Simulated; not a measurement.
Reactions of Cl₂GaGeH₃, SMILES `[Cl][Ga]([Cl])[GeH3]`.

Isolated molecules relaxed with PBE0-D4/def2-TZVP; ΔE leaves out vibrations. CCSD(T)/CBS adds triple-zeta CCSD(T) − MP2 to the extrapolated MP2 energy (def2 sets, frozen cores). This one scheme is used for every species. Functionals use def2-TZVPP. def2 core potentials past Kr. For Ga, Ge, I outer-core shells are correlated without core-valence functions, which leaves a few kJ/mol of doubt a bond. Scalar relativity is left out up to krypton. Each species was taken in one conformer, which may not be the lowest.

```json
{"reaction": "`[Cl][Ga]([Cl])[GeH3]` + trisilane → `[SiH3][SiH2][SiH2][GeH3]` + `[Cl][GaH][Cl]`", "PBE-D4 (kJ/mol)": "23", "CCSD(T)/CBS(def2) (kJ/mol)": "24"}
{"reaction": "`[Cl][Ga]([Cl])[GeH3]` + tert-butanol → `CC(C)(C)[O][Ga]([Cl])[Cl]` + GeH₄", "PBE-D4 (kJ/mol)": "7", "CCSD(T)/CBS(def2) (kJ/mol)": "-5"}
{"reaction": "`[Cl][Ga]([Cl])[GeH3]` + H–F → `[F][Ga]([Cl])[GeH3]` + HCl", "PBE-D4 (kJ/mol)": "30", "CCSD(T)/CBS(def2) (kJ/mol)": "35"}
{"reaction": "`[Cl][Ga]([Cl])[GeH3]` + `C[SiH2]O` → `C[SiH2][O][GeH3]` + `[Cl][GaH][Cl]`", "PBE-D4 (kJ/mol)": "26", "CCSD(T)/CBS(def2) (kJ/mol)": "12"}
{"reaction": "`[Cl][Ga]([Cl])[GeH3]` + HCl → gallium trichloride + GeH₄", "PBE-D4 (kJ/mol)": "-45", "CCSD(T)/CBS(def2) (kJ/mol)": "-53"}
{"reaction": "`[Cl][Ga]([Cl])[GeH3]` → `[Cl][GaH][Cl]` + `[GeH2]`", "PBE-D4 (kJ/mol)": "222", "CCSD(T)/CBS(def2) (kJ/mol)": "219"}
{"reaction": "`[Cl][Ga]([Cl])[GeH3]` + CH₃SH → `C[S][Ga]([Cl])[Cl]` + GeH₄", "PBE-D4 (kJ/mol)": "-34", "CCSD(T)/CBS(def2) (kJ/mol)": "-40"}
{"reaction": "`[Cl][Ga]([Cl])[GeH3]` + `NC(=O)S` → `O=C(S)[NH][GeH3]` + `[Cl][GaH][Cl]`", "PBE-D4 (kJ/mol)": "37", "CCSD(T)/CBS(def2) (kJ/mol)": "22"}
{"reaction": "`[Cl][Ga]([Cl])[GeH3]` + H₂ → `[Cl][GaH][Cl]` + GeH₄", "PBE-D4 (kJ/mol)": "37", "CCSD(T)/CBS(def2) (kJ/mol)": "30"}
{"reaction": "`[Cl][Ga]([Cl])[GeH3]` + HI → `[Cl][Ga]([Cl])[I]` + GeH₄", "PBE-D4 (kJ/mol)": "-64", "CCSD(T)/CBS(def2) (kJ/mol)": "-74"}
```

Largest T1 diagnostic: 0.015, for `NC(=O)S`.

Wall times of runs on species here (2 to 17 atoms): PBE-D4/def2-TZVPP single point (21 runs), 0.1 to 12 s each on 2 to 8 threads, plus one NVIDIA H100 GPU for one of the runs; PBE0-D4/def2-TZVP vibrational analysis (19 runs), 0.15 s to 3.6 min each on 2 to 8 threads. They ran on various AMD EPYC, Arm Neoverse and Intel Xeon processors (where recorded). Some hosts and some GPUs were shared with other jobs. The program was a development build.
